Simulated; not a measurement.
Neutral lawrencium inside a hard spherical wall (all orbitals vanish at R), configuration held at [Rn] 5f14 7s2 7p1 and not refilled when levels cross. Method: scalar-relativistic Kohn-Sham, r2SCAN, spin-unpolarised, spherical densities, finite nucleus; meta-GGA in the generalised Kohn-Sham scheme; Fermi nuclear charge, rms radius 5.95 fm (estimated from 0.836 A^(1/3) + 0.57 fm); computed with a radial shooting solver on a logarithmic mesh with Libxc functionals. Eigenvalues in eV, with the zero of energy where the potential of the charges vanishes at infinity; a dash marks a level that is unbound or too diffuse for the functional's potential to be trusted. A positive occupied level is held by the wall or, in an anion where self-interaction has pushed it up, behind a barrier. The pressure on the wall is -dE/dV.

R (bohr)  E (hartree)  kinetic (hartree)    e(6p)    e(5f)   e(7s)  e(6d, empty)   e(7p)  e(6f, empty)  pressure (GPa)
free      -37496.5645          46615.149  -33.404  -14.791  -6.624        -2.832  -1.891             -               0
10        -37496.5591          46615.181  -33.106  -14.492  -6.398        -2.573  -1.588         4.758          0.0951
8         -37496.5386          46615.294  -32.503  -13.882  -5.963        -2.052  -0.824         7.189           0.784
7         -37496.5039          46615.475  -31.801  -13.166  -5.417        -1.432   0.186         9.290            2.55
3.5       -37494.3878          46623.842  -20.708   -1.035  13.969        12.429  32.641        42.561             553
2.5       -37486.3898          46654.357    0.532   21.319  70.929        43.848  111.17        98.294            6950
2         -37468.7992          46717.414   38.763   54.163  172.42        98.272  236.67        178.48           35900
1.5       -37399.5036          46950.891   172.59   141.63  482.21        273.12  595.77        394.09          286000

Run times: 8 timed runs behind this took 0.12 to 0.14 s of wall time each (median 0.12 s), on one thread (processor not recorded).
